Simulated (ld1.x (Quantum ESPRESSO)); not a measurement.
# Logarithmic derivatives: Fr (Z = 87), ultrasoft

| Quantity | Value |
| --- | --- |
| Element | Fr |
| Generator | ld1.x (Quantum ESPRESSO) 7.5 |
| Type | ultrasoft |
| Functional | LDA (PZ) |
| Relativity | scalar-relativistic |
| Frozen core | [Xe] 4f14 5d10 |
| Valence charge | 9 |
| Reference configuration | 6s2 6p6 6d0 7s1 7p0 |
| Partial waves | 6s (bound): rcut 2.25, rcutus 2.75 bohr; 7s (bound): rcut 2.25, rcutus 2.75 bohr; 6p (bound): rcut 2.95, rcutus 3.70 bohr; 7p (bound, empty): rcut 2.95, rcutus 3.70 bohr; 6d (bound, empty): rcut 3.55, rcutus 4.80 bohr; 6d channel at 0.35 Ry: rcut 3.55, rcutus 4.80 bohr; 5f channel at 0.45 Ry: rcut 3.35, rcutus 3.85 bohr; 5f channel at 2.15 Ry: rcut 3.35, rcutus 3.85 bohr |
| Local potential | all-electron potential smoothed inside 2.35 bohr (lloc = -1) |
| Core correction | none |
| Augmentation charge | built from norm-conserving waves at rcut, not smoothed further |

The phase is arctan(r·u′/u) with u = r·R(r), unwrapped; energies in Ry, scanned from -4 to 5 Ry. A pole is an energy at which the radial function vanishes at the test radius. The pseudo phase is shifted by a multiple of π to meet the all-electron one at the reference energy, and phase errors are pseudo minus all-electron; the curves can meet again beyond the range given. Levels narrower than the energy grid can be missing from the lists of poles.

```tsv
channel	radius (bohr)	reference energy (Ry)	poles, all-electron	poles, pseudo	unbroken range about the reference energy with phases within 0.05 rad	phase error 1 Ry above the reference energy (rad)
s	5.22	-0.17	0.29, 2.53	0.47, 2.94	not even at the reference energy	+0.122
p	5.22	-0.05	-0.89, 0.86, 3.33	-0.93, 0.23, 1.64	not even at the reference energy	-2.977
d	5.22	-0.02	0.26, 1.92, 4.64	0.22, 1.97	not even at the reference energy	-0.209
f	5.22	0.45	0.60, 1.62, 3.68	0.58, 2.54	not even at the reference energy	+0.308
```

A Bessel basis up to 400 Ry misses an occupied level by 0.53 Ry, so cutoffs and ghosts were not judged. Its overlap operator is not positive definite in a basis up to 400 Ry (lowest eigenvalue p -0.26), so the file is unfit for use: the generalised eigenproblem breaks down once the basis is large enough, and its test numbers describe a broken file. The potential misses its own reference levels by up to 0.6 eV.

Phases in the d channel:

```csv
E (Ry),all-electron,pseudo
-4.00,1.475,1.474
-3.76,1.472,1.471
-3.52,1.468,1.468
-3.28,1.464,1.464
-3.04,1.460,1.460
-2.80,1.456,1.455
-2.56,1.450,1.450
-2.32,1.444,1.443
-2.08,1.437,1.436
-1.84,1.428,1.427
-1.60,1.417,1.416
-1.36,1.404,1.402
-1.12,1.385,1.384
-0.88,1.360,1.357
-0.64,1.319,1.303
-0.40,1.236,1.225
-0.16,0.936,0.853
0.08,-1.199,-1.313
0.32,-1.631,-1.660
0.56,-1.812,-1.845
0.80,-2.208,-2.326
1.04,-3.927,-4.040
1.28,-4.473,-4.486
1.52,-4.611,-4.611
1.76,-4.679,-4.675
2.00,-4.728,-4.718
2.24,-4.772,-4.755
2.48,-4.824,-4.792
2.72,-4.911,-4.837
2.96,-5.152,-4.905
3.20,-6.718,-5.046
3.44,-7.554,-5.554
3.68,-7.705,-7.100
3.92,-7.768,-7.546
4.16,-7.805,-7.674
4.40,-7.832,-7.735
4.64,-7.854,-7.771
4.88,-7.874,-7.796
```

Time and hardware: the calculation behind this took 2 s of wall time on one thread (processor not recorded).
